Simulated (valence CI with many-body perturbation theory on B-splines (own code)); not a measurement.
## E1 line list for Og LXXXV

Calculated by valence CI with perturbative core correlation (CI+MBPT): six valence electrons over a frozen Dirac-Fock core [Ar] 3d10, a basis of 9 s, 9 p, 8 d, 6 f, 3 g, 1 h functions for each j, with the one-electron correlation potential Σ1, the two-electron term Σ2, the three-electron term Σ3, Breit, model QED; selected CI, second order for the rest, scaled by the run's own slope (own B-spline code, finite nucleus).

No measured spectrum was set against this ion. As an estimate, large intervals hold to a few tenths of a per cent, small ones and those within an open d or f shell to about a per cent. Among the levels kept, up to 700 cm⁻¹ of a level comes from second order outside the variational space, and about a tenth of that is noise between levels of different J, which matters for small intervals. The start configuration was taken from a lighter ion of the sequence.

Lines 101 to 150 of 159 in falling wavelength, among levels below 1369.0 eV, chosen from the strongest by gf and those to the six lowest levels. Wavelengths and rates use the calculated energies. Electric multipoles are in the length gauge with retardation, E1 and E2 with the static RPA response of the core. Weak lines are less certain than strong ones. Lines between different terms over intervals too small for the method are left out, as are lines whose strength nearly cancels. The highest levels of a list are the least certain.

Levels are named by their leading jj configuration (3d3/2^4 stands for four electrons in 3d with j = 3/2), which in mixed levels can hold well under half, so a name can repeat and another be missing.

```csv
λ vac (nm),Upper,Lower,A (s⁻¹),S (a.u.)
2.257,(4s^2 4p1/2^2 4d5/2^2) J=4,(4s^2 4p1/2^2 4p3/2 4d5/2) J=3,5.00e+12,2.55e-01
2.254,(4s^2 4p1/2^2 4d3/2 4d5/2) J=4,(4s^2 4p1/2^2 4p3/2 4d3/2) J=3,4.87e+11,2.48e-02
2.237,(4s^2 4p1/2^2 4p3/2 4d5/2) J=2,(4s^2 4p1/2^2 4p3/2^2) J=2,2.00e+12,5.53e-02
2.236,(4s^2 4p1/2^2 4d5/2^2) J=2,(4s^2 4p1/2^2 4p3/2 4d5/2) J=3,7.34e+11,2.02e-02
2.229,(4s^2 4p1/2^2 4d3/2 4d5/2) J=3,(4s^2 4p1/2^2 4p3/2 4d3/2) J=2,9.29e+11,3.55e-02
2.228,(4s^2 4p1/2^2 4d3/2 4d5/2) J=2,(4s^2 4p1/2^2 4p3/2 4d3/2) J=3,3.86e+10,1.05e-03
2.228,(4s^2 4p1/2^2 4d3/2 4d5/2) J=2,(4s^2 4p1/2^2 4p3/2 4d3/2) J=1,8.47e+11,2.31e-02
2.202,(4s^2 4p1/2^2 4d3/2 4d5/2) J=1,(4s^2 4p1/2^2 4p3/2 4d3/2) J=1,1.43e+12,2.26e-02
2.201,(4s^2 4p1/2^2 4p3/2 4d5/2) J=1,(4s^2 4p1/2^2 4p3/2^2) J=0,3.04e+12,4.80e-02
2.201,(4s^2 4p1/2^2 4d5/2^2) J=0,(4s^2 4p1/2^2 4p3/2 4d5/2) J=1,6.28e+12,3.31e-02
2.196,(4s^2 4p1/2^2 4d3/2 4d5/2) J=2,(4s^2 4p1/2^2 4p3/2 4d3/2) J=2,1.57e+12,4.11e-02
2.195,(4s^2 4p1/2^2 4d3/2 4d5/2) J=1,(4s^2 4p1/2^2 4p3/2 4d3/2) J=0,1.50e+12,2.35e-02
2.171,(4s^2 4p1/2^2 4d3/2 4d5/2) J=1,(4s^2 4p1/2^2 4p3/2 4d3/2) J=2,1.69e+11,2.56e-03
2.165,(4s^2 4p1/2^2 4p3/2 4d5/2) J=3,(4s^2 4p1/2^2 4p3/2^2) J=2,5.31e+12,1.86e-01
2.164,(4s^2 4p1/2^2 4d5/2^2) J=2,(4s^2 4p1/2^2 4p3/2 4d5/2) J=2,3.72e+12,9.30e-02
2.157,(4s^2 4p1/2^2 4p3/2 4f5/2) J=3,(4s^2 4p1/2^2 4p3/2 4d3/2) J=3,1.04e+11,3.62e-03
2.155,(4s^2 4p1/2^2 4d3/2 4f5/2) J=2,(4s^2 4p1/2^2 4d3/2^2) J=2,1.49e+12,3.67e-02
2.145,(4s^2 4p1/2^2 4d5/2^2) J=4,(4s^2 4p1/2^2 4p3/2 4d5/2) J=4,1.47e+12,6.43e-02
2.136,(4s^2 4p1/2^2 4p3/2 4f5/2) J=2,(4s^2 4p1/2^2 4p3/2 4d3/2) J=3,9.71e+10,2.34e-03
2.136,(4s^2 4p1/2^2 4p3/2 4d5/2) J=1,(4s^2 4p1/2^2 4p3/2^2) J=2,3.22e+11,4.64e-03
2.136,(4s^2 4p1/2^2 4p3/2 4f5/2) J=2,(4s^2 4p1/2^2 4p3/2 4d3/2) J=1,2.52e+12,6.06e-02
2.129,(4s^2 4p1/2^2 4d3/2 4f5/2) J=1,(4s^2 4p1/2^2 4d3/2^2) J=0,2.28e+12,3.26e-02
2.127,(4s^2 4p1/2^2 4p3/2 4f5/2) J=3,(4s^2 4p1/2^2 4p3/2 4d3/2) J=2,3.50e+12,1.16e-01
2.125,(4s^2 4p1/2^2 4p3/2 4f5/2) J=1,(4s^2 4p1/2^2 4p3/2 4d3/2) J=1,9.91e+11,1.41e-02
2.118,(4s^2 4p1/2^2 4p3/2 4f5/2) J=1,(4s^2 4p1/2^2 4p3/2 4d3/2) J=0,1.20e+12,1.69e-02
2.107,(4s^2 4p1/2^2 4p3/2 4f5/2) J=2,(4s^2 4p1/2^2 4p3/2 4d3/2) J=2,2.53e+11,5.84e-03
2.104,(4s^2 4p1/2^2 4d3/2 4f5/2) J=3,(4s^2 4p1/2^2 4d3/2^2) J=2,3.87e+12,1.24e-01
2.096,(4s^2 4p1/2^2 4p3/2 4f5/2) J=1,(4s^2 4p1/2^2 4p3/2 4d3/2) J=2,1.24e+11,1.69e-03
2.089,(4s^2 4p1/2^2 4p3/2 4f5/2) J=4,(4s^2 4p1/2^2 4p3/2 4d3/2) J=3,5.41e+12,2.19e-01
2.063,(4s^2 4p1/2^2 4d3/2 4f5/2) J=1,(4s^2 4p1/2^2 4d3/2^2) J=2,2.74e+11,3.56e-03
1.906,(4s^2 4p1/2^2 4p3/2 4f7/2) J=3,(4s^2 4p1/2^2 4p3/2 4d3/2) J=3,2.18e+09,5.21e-05
1.900,(4s^2 4p1/2^2 4p3/2 4f7/2) J=4,(4s^2 4p1/2^2 4p3/2 4d3/2) J=3,1.84e+11,5.60e-03
1.883,(4s^2 4p1/2^2 4d3/2 4f7/2) J=3,(4s^2 4p1/2^2 4d3/2^2) J=2,7.65e+09,1.77e-04
1.883,(4s^2 4p1/2^2 4p3/2 4f7/2) J=3,(4s^2 4p1/2^2 4p3/2 4d3/2) J=2,1.09e+10,2.51e-04
1.863,(4s^2 4p1/2^2 4p3/2 4f7/2) J=2,(4s^2 4p1/2^2 4p3/2 4d3/2) J=3,2.91e+09,4.65e-05
1.863,(4s^2 4p1/2^2 4p3/2 4f7/2) J=2,(4s^2 4p1/2^2 4p3/2 4d3/2) J=1,9.29e+09,1.48e-04
1.862,(4s^2 4p1/2^2 4d3/2 4f7/2) J=2,(4s^2 4p1/2^2 4d3/2^2) J=2,3.39e+08,5.39e-06
1.840,(4s^2 4p1/2^2 4p3/2 4f7/2) J=2,(4s^2 4p1/2^2 4p3/2 4d3/2) J=2,3.45e+09,5.31e-05
1.726,(4s^2 4p1/2 4p3/2^3) J=1,(4s^2 4p1/2^2 4p3/2 4d5/2) J=1,3.21e+08,2.44e-06
1.709,(4s^2 4p1/2 4p3/2^3) J=2,(4s^2 4p1/2^2 4p3/2 4d5/2) J=1,7.58e+08,9.35e-06
1.691,(4s^2 4p1/2 4p3/2^3) J=2,(4s^2 4p1/2^2 4p3/2 4d5/2) J=3,4.48e+08,5.35e-06
1.650,(4s^2 4p1/2 4p3/2^3) J=2,(4s^2 4p1/2^2 4p3/2 4d5/2) J=2,2.00e+09,2.21e-05
1.570,(4s^2 4p1/2^2 4d5/2^2) J=4,(4s^2 4p1/2^2 4p3/2 4d3/2) J=3,1.11e+08,1.90e-06
1.559,(4s^2 4p1/2^2 4d5/2^2) J=2,(4s^2 4p1/2^2 4p3/2 4d3/2) J=3,3.53e+09,3.31e-05
1.559,(4s^2 4p1/2^2 4d5/2^2) J=2,(4s^2 4p1/2^2 4p3/2 4d3/2) J=1,7.41e+08,6.93e-06
1.544,(4s^2 4p1/2^2 4d5/2^2) J=2,(4s^2 4p1/2^2 4p3/2 4d3/2) J=2,1.43e+09,1.30e-05
1.527,(4s^2 4p1/2^2 4d5/2^2) J=0,(4s^2 4p1/2^2 4p3/2 4d3/2) J=1,1.47e+09,2.58e-06
1.282,(4s^2 4p1/2 4p3/2^3) J=1,(4s^2 4p1/2^2 4p3/2 4d3/2) J=1,4.51e+09,1.41e-05
1.280,(4s^2 4p1/2 4p3/2^3) J=1,(4s^2 4p1/2^2 4p3/2 4d3/2) J=0,4.72e+09,1.47e-05
1.273,(4s^2 4p1/2 4p3/2^3) J=2,(4s^2 4p1/2^2 4p3/2 4d3/2) J=3,8.28e+08,4.22e-06
```

Time and hardware: the calculation behind this took 11 min (wall time) on one thread of Intel Xeon at 2.3 GHz. The host was shared with other jobs, which can slow a run.
